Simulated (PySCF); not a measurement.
CH7GaO3 (SMILES CO.[OH][GaH][OH]), singlet, at a GFN2-xTB geometry (such geometries of metal compounds can be far from the true shape); DF-CAMB3LYP/def2-SVP (PySCF).

Input for PySCF:
```python
from pyscf import gto, scf, dft

mol = gto.M(
    atom='''
Ga   -0.589531    0.383657    0.074611
H    -1.728478   -0.260769    0.828526
O     0.306754    1.721123    0.733291
H     0.351079    2.112022    1.598709
O    -0.553336    0.320495   -1.680422
H    -0.915933    0.976566   -2.267238
C     1.618699   -2.173781    0.618598
O     0.798505   -1.200691   -0.004275
H     1.419077   -3.165934    0.205114
H     1.370825   -2.170255    1.678378
H     2.676297   -1.927897    0.496927
H     0.975038   -1.141828   -0.953706
''',
    basis='def2-svp',
    charge=0,
    spin=0,
    verbose=4,
    max_memory=1800,
)

mf = dft.RKS(mol)
mf.xc = 'camb3lyp'
mf = mf.density_fit(auxbasis='def2-universal-jkfit')
mf.kernel()
```

What the program printed (banner, timings and long lists left out):

```
PySCF version 2.14.0

[INPUT] verbose = 4
[INPUT] num. atoms = 12
[INPUT] num. electrons = 68
[INPUT] charge = 0
[INPUT] spin (= nelec alpha-beta = 2S) = 0
[INPUT] symmetry False subgroup None
[INPUT] Mole.unit = angstrom
[INPUT] Symbol           X                Y                Z      unit          X                Y                Z       unit  Magmom
[INPUT]  1 Ga    -0.589531000000   0.383657000000   0.074611000000 AA   -1.114052131941   0.725006655772   0.140994355880 Bohr   0.0
[INPUT]  2 H     -1.728478000000  -0.260769000000   0.828526000000 AA   -3.266350032336  -0.492781991777   1.565687227081 Bohr   0.0
[INPUT]  3 O      0.306754000000   1.721123000000   0.733291000000 AA    0.579681047615   3.252451096690   1.385719159608 Bohr   0.0
[INPUT]  4 H      0.351079000000   2.112022000000   1.598709000000 AA    0.663443158086   3.991143149056   3.021122162877 Bohr   0.0
[INPUT]  5 O     -0.553336000000   0.320495000000  -1.680422000000 AA   -1.045653494862   0.605647774292  -3.175537353694 Bohr   0.0
[INPUT]  6 H     -0.915933000000   0.976566000000  -2.267238000000 AA   -1.730862518451   1.845442282562  -4.284458879207 Bohr   0.0
[INPUT]  7 C      1.618699000000  -2.173781000000   0.618598000000 AA    3.058897788107  -4.107850744783   1.168980801204 Bohr   0.0
[INPUT]  8 O      0.798505000000  -1.200691000000  -0.004275000000 AA    1.508955759096  -2.268977150230  -0.008078579183 Bohr   0.0
[INPUT]  9 H      1.419077000000  -3.165934000000   0.205114000000 AA    2.681666879669  -5.982748188449   0.387609284314 Bohr   0.0
[INPUT] 10 H      1.370825000000  -2.170255000000   1.678378000000 AA    2.590483814707  -4.101187570468   3.171674753495 Bohr   0.0
[INPUT] 11 H      2.676297000000  -1.927897000000   0.496927000000 AA    5.057468357995  -3.643197326371   0.939055933902 Bohr   0.0
[INPUT] 12 H      0.975038000000  -1.141828000000  -0.953706000000 AA    1.842554781044  -2.157742201360  -1.802243143354 Bohr   0.0

nuclear repulsion = 404.075968486339
number of shells = 57
number of NR pGTOs = 219
number of NR cGTOs = 123
basis = def2-svp
ecp = {}

******** <class 'pyscf.df.df_jk.DFRKS'> ********
method = DFRKS
initial guess = minao
damping factor = 0
level_shift factor = 0
DIIS = <class 'pyscf.scf.diis.CDIIS'>
diis_start_cycle = 1
diis_space = 8
diis_damp = 0
SCF conv_tol = 1e-09
SCF conv_tol_grad = None
SCF max_cycles = 50
direct_scf = False
XC library pyscf.dft.libxc version 7.1.2
    S. Lehtola, C. Steigemann, M. J. T. Oliveira, and M. A. L. Marques,  SoftwareX 7, 1–5 (2018)
XC functionals = camb3lyp
    T. Yanai, D. P. Tew, and N. C. Handy,  Chem. Phys. Lett. 393, 51 (2004)
radial grids:
    Treutler-Ahlrichs [JCP 102, 346 (1995); DOI:10.1063/1.469408] (M4) radial grids

becke partition: Becke, JCP 88, 2547 (1988); DOI:10.1063/1.454033
pruning grids: <function nwchem_prune>
grids dens level: 3
symmetrized grids: False
atomic radii adjust function: <function treutler_atomic_radii_adjust>
small_rho_cutoff = 0
Set gradient conv threshold to 3.16228e-05
Initial guess from minao.
tot grids = 145928
******** <class 'pyscf.df.df.DF'> ********
auxbasis = def2-universal-jkfit
Create RSH-DF object <pyscf.df.df.DF object> for omega=0.33
******** <class 'pyscf.df.df.DF'> ********
auxbasis = auxmol.basis = def2-universal-jkfit
init E= -2192.1818221237
  HOMO = -0.373072532696739  LUMO = -0.0282399123836492  gap/eV = 9.38337
cycle= 1 E= -2192.20028195608  delta_E= -0.0185  |g|= 1.21  |ddm|=  3.3
  HOMO = -0.146428403827175  LUMO = 0.0821006077516575  gap/eV = 6.21859
cycle= 2 E= -2191.99910131119  delta_E= 0.201  |g|= 1.62  |ddm|= 1.98
  HOMO = -0.317652059564003  LUMO = 0.0719346457888226  gap/eV = 10.60119
cycle= 3 E= -2192.45693771058  delta_E= -0.458  |g|= 0.078  |ddm|= 1.23
  HOMO = -0.315453676360485  LUMO = 0.0721609423993761  gap/eV = 10.54753
cycle= 4 E= -2192.4577285368  delta_E= -0.000791  |g|= 0.0527  |ddm|= 0.0904
  HOMO = -0.317292033567556  LUMO = 0.0735836022228846  gap/eV = 10.63627
cycle= 5 E= -2192.45821268599  delta_E= -0.000484  |g|= 0.0083  |ddm|= 0.038
  HOMO = -0.31704288384281  LUMO = 0.0736174397725229  gap/eV = 10.63041
cycle= 6 E= -2192.45822685244  delta_E= -1.42e-05  |g|= 0.00175  |ddm|= 0.00791
  HOMO = -0.317047294455781  LUMO = 0.0735757236309107  gap/eV = 10.62939
cycle= 7 E= -2192.45822732872  delta_E= -4.76e-07  |g|= 0.00105  |ddm|= 0.00219
  HOMO = -0.317099160582452  LUMO = 0.0735652088893874  gap/eV = 10.63052
cycle= 8 E= -2192.45822753397  delta_E= -2.05e-07  |g|= 0.000146  |ddm|= 0.000933
  HOMO = -0.317100218529039  LUMO = 0.0735666189600761  gap/eV = 10.63059
cycle= 9 E= -2192.45822753891  delta_E= -4.95e-09  |g|= 6.4e-05  |ddm|= 0.000203
  HOMO = -0.317095883935367  LUMO = 0.0735680797485263  gap/eV = 10.63051
cycle= 10 E= -2192.45822753951  delta_E= -5.98e-10  |g|= 1.64e-05  |ddm|= 5.72e-05
  HOMO = -0.317096746052272  LUMO = 0.0735670818314671  gap/eV = 10.63050
Extra cycle  E= -2192.45822753955  delta_E= -3.73e-11  |g|= 1.67e-05  |ddm|= 3.01e-05
converged SCF energy = -2192.45822753955
```
